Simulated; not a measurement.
Polarisabilities and homonuclear dispersion coefficients (atomic units). Code: a radial shooting solver on a logarithmic mesh with Libxc functionals. Model: non-relativistic Kohn-Sham, LB94 model potential, spin-unpolarised, spherical densities, point nucleus. Response by self-consistent Sternheimer equations with the Hartree and adiabatic LDA kernel. For heavy and open-shell atoms this level of theory can miss by tens of per cent. "Uncoupled" leaves out the induced potential. Quadrupole and octupole values are given only where no p, d or f shell is open. The Sternheimer factor gamma scales a distant field gradient at the nucleus by 1 - gamma.

species  configuration  alpha1 (bohr^3)  alpha1, uncoupled  alpha2 (bohr^5)  alpha3 (bohr^7)     C6      C8  Sternheimer gamma  recommended alpha1
Fr            [Rn] 7s1            260.6              355.4            14240           248200   3925  672400               16.3       317.8 +/- 2.4
Fr+               [Rn]            21.05              36.63            143.8             1787  218.3    7825               -202                   -
Fr2+          [Hg] 6p5            15.65              27.38                -                -  138.2       -                  -                   -
Fr3+          [Hg] 6p4            12.09              21.39                -                -  91.11       -                  -                   -
Fr4+          [Hg] 6p3            9.590              17.28                -                -  61.62       -                  -                   -
Fr5+          [Hg] 6p2            7.781              14.32                -                -  42.43       -                  -                   -
Fr6+          [Hg] 6p1            6.446              12.14                -                -  29.64       -                  -                   -

Recommended values: Schwerdtfeger and Nagle, table of static dipole polarisabilities (2023 update), measured or computed.

Beside tabulated values, note that relativity, absent from the non-relativistic runs, is large for the heavy elements, and spin-unpolarised runs miss the spin-polarisation part of the exchange energy of open shells.

Cost: 7 timed runs behind this took 0.97 to 4.4 s of wall time each (median 1 s), on one thread (processor not recorded).
